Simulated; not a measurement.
input.yaml

```yaml
crystal:
  periodic: [false, false, false]
  atoms:
    - { symbol: Zn, position_ang: [0.0, 0.0, 0.0] }
    - { symbol: Cl, position_ang: [0.0, 0.0, 2.59] }
    - { symbol: Cl, position_ang: [0.0, 0.0, -2.24] }
    - { symbol: H, position_ang: [-1.7746, 0.0, 0.5897] }
    - { symbol: H, position_ang: [-1.5103, 0.0, 1.5637] }
basis:
  gaussian: { orbitals: def2-SVP }
hamiltonian:
  xc: pbe0
  dispersion: d4
relax:
  f_tol: 0.15
  max_steps: 25
  restrain:
    - { distance: [0, 3], at: 2.77, k: 30.0 }
    - { distance: [4, 1], at: 2.57, k: 30.0 }
    - { distance: [0, 1], at: 2.24, k: 30.0 }
    - { distance: [4, 3], at: 0.66, k: 30.0 }
```

Run as:

```bash
$ dft run input.yaml --threads 1 --pin off --max-ram 2048MiB --backend cpu --events-out ev --progress --plain --runs-dir out
```

Hardware: 1 thread of Arm Neoverse V1, on a shared host.

Question: Roughly how long does this run take, and how much memory?

Answer: 25 s, with a peak of 0.17 GiB, for 7 ionic steps.
